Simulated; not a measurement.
Reactions of `C#CCC`.

Isolated molecules relaxed with PBE0-D4/def2-TZVP; ΔE leaves out vibrations. CBS: MP2 limit from def2 TZ/QZ plus the TZ coupled-cluster correction, frozen cores. This one scheme is used for every species. DFT in def2-TZVPP. Elements past krypton have def2 core potentials. For Ge, In, Se outer-core shells are correlated without core-valence functions, which leaves a few kJ/mol of doubt a bond. Scalar relativity is left out up to krypton. Each species was taken in one conformer, which may not be the lowest.

```
                                                        reaction  CCSD(T)/CBS(def2) (kJ/mol)
      `C#CCC` + `[OH][AlH][SH]` → `C[CH2][Al]([OH])[SH]` + `C#C`                           ?
                           `C#CCC` + `CC=N` → `C#C/N=C\C` + `CC`                          24
            `C#CCC` + `Cl[SiH2][SeH]` → `C[Se][SiH2]Cl` + `C#CC`                          -4
                  `C#CCC` + `F[SiH2]Cl` → `C#CC[SiH](F)Cl` + CH₄                         -56
   `C#CCC` + `O[SiH2]O[SiH](O)O` → `CO[SiH2]O[SiH](O)O` + `C#CC`                           ?
            `C#CCC` + `[F][InH][F]` → `C#[C][In]([F])[F]` + `CC`                         -34
`C#CCC` + `[CH3][GeH]([OH])[F]` → `CC[O][GeH]([CH3])[F]` + `C#C`                          62
```

Problem. Fill in the missing values. (Estimate.)

Solution. Computed: `C#CCC` + `[OH][AlH][SH]` → `C[CH2][Al]([OH])[SH]` + `C#C`: -10.6 kJ/mol; `C#CCC` + `O[SiH2]O[SiH](O)O` → `CO[SiH2]O[SiH](O)O` + `C#CC`: +54.0 kJ/mol.

Largest T1 diagnostic: 0.017, for `[F][InH][F]`.

Wall-clock times of runs on species here (4 to 15 atoms): PBE0-D4/def2-TZVPP single point (19 runs), 0.25 to 16 s each on 2 to 4 threads, plus one NVIDIA H100 GPU for 4 of the runs; PBE0-D4/def2-TZVP vibrational analysis (15 runs), 1.7 s to 2.6 min each on 2 to 4 threads, plus one NVIDIA H100 GPU for one of the runs. They ran on various AMD EPYC and Arm Neoverse processors (where recorded). Some hosts and some GPUs were shared, so the times are rough. The program was a development build.
